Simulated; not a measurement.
Reactions of `CC=NC[SiH3]`.

Isolated molecules relaxed with PBE0-D4/def2-TZVP; ΔE leaves out vibrations. CCSD(T)/CBS adds triple-zeta CCSD(T) − MP2 to the extrapolated MP2 energy (def2 sets, frozen cores). This one scheme is used for every species. Double bonds are as drawn, so ΔE can hold a change between cis and trans. DFT in def2-TZVPP. Triplets are unrestricted, without spin–orbit coupling. Elements past krypton have def2 core potentials. For Sn outer-core shells are correlated without core-valence functions, which leaves a few kJ/mol of doubt a bond. Each species was taken in one conformer, which may not be the lowest.

```
                                                                        reaction  CCSD(T)/CBS(def2) (kJ/mol)
`C/C=N/C[SiH3]` + `[CH3][SnH]([OH])[OH]` → `C[O][SnH]([CH3])[OH]` + `C=NC[SiH3]`                          87
                                                 `C/C=N/C[SiH3]` → `C=CCN[SiH3]`                           ?
         `C/C=N/C[SiH3]` + `N[SiH](N)[SiH3]` → `CN[SiH](N)[SiH3]` + `C=NC[SiH3]`                          65
                                               `C/C=N/C[SiH3]` → `CC([SiH3])C=N`                           ?
                                       `C/C=N/C[SiH3]` + H₂ → `C=NC[SiH3]` + CH₄                           ?
  `C/C=N/C[SiH3]` + `C[O][Al]([OH])[OH]` → `C[O][Al]([OH])[O][SiH3]` + `C/C=N/C`                        -117
                               `C/C=N/C[SiH3]` + `OCO` → `OC(O)C[SiH3]` + `CC=N`                         -38
                                             `C/C=N/C[SiH3]` → `C/C(N)=C\[SiH3]`                         -37
         `C/C=N/C[SiH3]` + `N[SiH2]O[SiH3]` → `[SiH3]N[SiH2]O[SiH3]` + `C/C=N/C`                         -65
                            `C/C=N/C[SiH3]` → `C/C=N\[SiH3]` + `[CH2]` (triplet)                         383
```

Q: Fill in the missing values. (Estimate.)

A: Computed: `C/C=N/C[SiH3]` → `C=CCN[SiH3]`: -37.7 kJ/mol; `C/C=N/C[SiH3]` → `CC([SiH3])C=N`: -14.6 kJ/mol; `C/C=N/C[SiH3]` + H₂ → `C=NC[SiH3]` + CH₄: -44.2 kJ/mol.

Largest T1 diagnostic: 0.013, for `[CH3][SnH]([OH])[OH]`.

Wall-clock times of runs on species here (2 to 15 atoms): PBE0-D4/def2-TZVPP single point (21 runs), 0.05 to 47 s each on 2 to 4 threads, plus one NVIDIA H100 GPU for 4 of the runs; CCSD(T)/def2-TZVPP single point (21 runs), 0.1 s to 7.4 min each on 2 to 4 threads, plus one NVIDIA H100 GPU for 4 of the runs. They ran on various AMD EPYC, Arm Neoverse and Intel Xeon processors (where recorded). Some hosts and some GPUs were shared, and the program was a development build.
